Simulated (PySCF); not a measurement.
Geometries of 6 isomers of CH9NOSi2, from PBE0-D3(BJ)/def2-SVP geometry optimisation, gas phase in PySCF 2.14.0. One conformer each, no zero-point energy, no frequencies.

Question: Which isomer lies lowest at this level?
A.
```xyz
14
angstrom
C      1.835   -0.385    0.787
N      1.395   -0.215   -0.578
Si     0.188    0.886   -1.107
O     -1.387    0.387   -0.868
Si    -2.347   -0.266    0.312
H      1.345   -1.227    1.312
H      2.926   -0.544    0.847
H      1.616    0.528    1.364
H      1.643   -0.984   -1.190
H      0.381    2.147   -0.334
H      0.339    1.063   -2.575
H     -3.766   -0.214   -0.140
H     -1.968   -1.689    0.572
H     -2.208    0.498    1.591
```
B.
```xyz
14
angstrom
C     -2.618    0.461   -0.016
O     -1.340   -0.102   -0.086
Si    -0.222   -0.010    1.145
N      1.223   -0.838    0.701
Si     2.553   -0.226   -0.247
H     -3.228    0.015    0.793
H     -2.586    1.555    0.149
H     -3.141    0.281   -0.968
H      0.108    1.423    1.407
H     -0.797   -0.649    2.369
H      1.214   -1.842    0.864
H      3.862   -0.564    0.393
H      2.390    1.255   -0.315
H      2.582   -0.778   -1.638
```
C.
```xyz
14
angstrom
C     -2.234   -0.547   -0.185
O     -0.846   -0.720   -0.224
Si     0.206    0.067    0.814
N      0.200    1.788    0.722
Si     2.304   -0.742    0.181
H     -2.524    0.511   -0.324
H     -2.693   -1.134   -0.995
H     -2.667   -0.893    0.773
H     -0.187   -0.245    2.226
H     -0.427    2.356    1.279
H      0.529    2.282   -0.098
H      2.679   -0.181   -1.155
H      2.315   -2.234    0.088
H      3.344   -0.319    1.170
```
D.
```xyz
14
angstrom
C      1.976   -0.249    0.399
Si     0.614    0.273   -0.783
O      0.112    1.854   -0.480
Si    -1.372   -0.887   -0.355
N     -1.939   -0.044    1.057
H      2.283   -1.288    0.192
H      2.869    0.391    0.312
H      1.612   -0.202    1.437
H      1.128    0.150   -2.189
H      0.782    2.541   -0.552
H     -1.137   -2.327   -0.015
H     -2.288   -0.893   -1.551
H     -2.816   -0.301    1.497
H     -1.834    0.966    1.025
```
E.
```xyz
14
angstrom
C     -1.916   -1.006    0.204
Si    -0.574    0.008    1.003
N     -0.658    1.635    0.447
O      0.888   -0.726    0.635
Si     2.299   -0.248   -0.085
H     -2.914   -0.654    0.508
H     -1.847   -0.942   -0.894
H     -1.817   -2.066    0.481
H     -0.673    0.046    2.489
H     -0.822    1.868   -0.526
H     -0.213    2.397    0.944
H      2.068    0.173   -1.503
H      3.247   -1.398   -0.075
H      2.924    0.900    0.645
```
F.
```xyz
14
angstrom
C     -0.916   -1.316    0.360
N     -0.218   -0.061    0.110
Si    -1.174    1.399    0.222
Si     1.509   -0.036   -0.089
O      2.384    0.252    1.300
H     -1.830   -1.398   -0.254
H     -1.219   -1.434    1.417
H     -0.278   -2.176    0.101
H     -2.307    1.351   -0.756
H     -1.774    1.561    1.586
H     -0.287    2.559   -0.074
H      1.886    1.086   -0.983
H      1.863   -1.377   -0.651
H      2.353   -0.426    1.982
```

Answer: E. That is `C[Si@H](N)O[SiH3]`, 18.1 kcal/mol below the next.

```json
{"SMILES": "C[Si@H](N)O[SiH3]", "atoms numbered as above": "[CH3:1][Si@H:2]([NH2:3])[O:4][SiH3:5]", "E (Eh)": "-751.85213", "relative (kcal/mol)": "0.0", "relative (kJ/mol)": "0.0", "dipole (D)": "1.69"}
{"SMILES": "CN[SiH2]O[SiH3]", "atoms numbered as above": "[CH3:1][NH:2][SiH2:3][O:4][SiH3:5]", "E (Eh)": "-751.82331", "relative (kcal/mol)": "18.1", "relative (kJ/mol)": "75.7", "dipole (D)": "1.67"}
{"SMILES": "C[Si@H](O)[SiH2]N", "atoms numbered as above": "[CH3:1][Si@H:2]([OH:3])[SiH2:4][NH2:5]", "E (Eh)": "-751.80663", "relative (kcal/mol)": "28.5", "relative (kJ/mol)": "119.4", "dipole (D)": "1.47"}
{"SMILES": "CN([SiH3])[SiH2]O", "atoms numbered as above": "[CH3:1][N:2]([SiH3:3])[SiH2:4][OH:5]", "E (Eh)": "-751.80450", "relative (kcal/mol)": "29.9", "relative (kJ/mol)": "125.1", "dipole (D)": "2.14"}
{"SMILES": "CO[SiH2]N[SiH3]", "atoms numbered as above": "[CH3:1][O:2][SiH2:3][NH:4][SiH3:5]", "E (Eh)": "-751.80013", "relative (kcal/mol)": "32.6", "relative (kJ/mol)": "136.5", "dipole (D)": "0.97"}
{"SMILES": "CO[Si@H](N)[SiH3]", "atoms numbered as above": "[CH3:1][O:2][Si@H:3]([NH2:4])[SiH3:5]", "E (Eh)": "-751.78438", "relative (kcal/mol)": "42.5", "relative (kJ/mol)": "177.9", "dipole (D)": "2.46"}
```

As drawn, the lowest has an Si–C bond, which the highest lacks; the highest has an Si–Si bond, which the lowest lacks.

Timing: 6 timed runs behind this (PBE0-D3(BJ)/def2-SVP geometry optimisation; inputs of 14 atoms) took 55 s to 3 min of wall time each (median 2.1 min), on one thread of Arm Neoverse V1 or Arm Neoverse V2. The hosts were shared, so the times are rough.
